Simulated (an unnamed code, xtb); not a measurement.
One start relaxed at several levels (xtb for GFN2-xTB, else the unnamed code in def2-TZVP; the unnamed code runs restricted): Ge(Me)4 (intended: SMILES [CH3][Ge]([CH3])([CH3])[CH3]), torsions set: C1-Ge2-C3-H9 = 0 deg, C1-Ge2-C4-H12 = 60 deg.

```xyz
17

C      0.5034    -1.4251    -1.2879
Ge    -0.0005     0.0020    -0.0005
C     -1.9728    -0.0066     0.2615
C      0.8963    -0.3346     1.7431
C      0.5728     1.7655    -0.7151
H      0.1937    -2.4013    -0.9235
H      1.5804    -1.4459    -1.4386
H      0.0295    -1.2572    -2.2510
H     -2.4398    -0.7845    -0.3391
H     -2.4040     0.9490    -0.0297
H     -2.2237    -0.1891     1.3048
H      1.9761    -0.3360     1.6209
H      0.6381     0.4351     2.4634
H      0.6004    -1.2959     2.1535
H      1.6366     1.7668    -0.9307
H      0.0428     2.0009    -1.6332
H      0.3703     2.5568     0.0022
```
Charge 0, spin multiplicity 1.

Saddle points are followed down their imaginary modes. Bonds are judged by distance (1.2 times the sum of covalent radii, 1.32 for bridging hydrogen, 1.5 where pieces are held stiffly; atoms across a flat four-ring of two O, N, S or halogen bridges, and doubly bridged s-block atoms, are not joined).

```tsv
level	first stationary point	lowering from it (kcal/mol)	final structure	point group	C–Ge bonds (Å)	C–H bonds (Å)	lowest mode (cm⁻¹)	rough cost (core-s, shared machine)
GFN2-xTB	first-order saddle, 106i cm⁻¹	0.6	same bonds	Td	1.987	1.086	91	-
PBE	minimum	0.0	same bonds	Td	1.976 to 1.977	1.099	113	1000
PBE0	minimum	0.0	same bonds	Td	…	…	…	2000
```

Estimate the withheld PBE0 entries.


- PBE0, C–Ge bonds (Å): 1.961
- PBE0, C–H bonds (Å): 1.092
- PBE0, lowest mode (cm⁻¹): 117
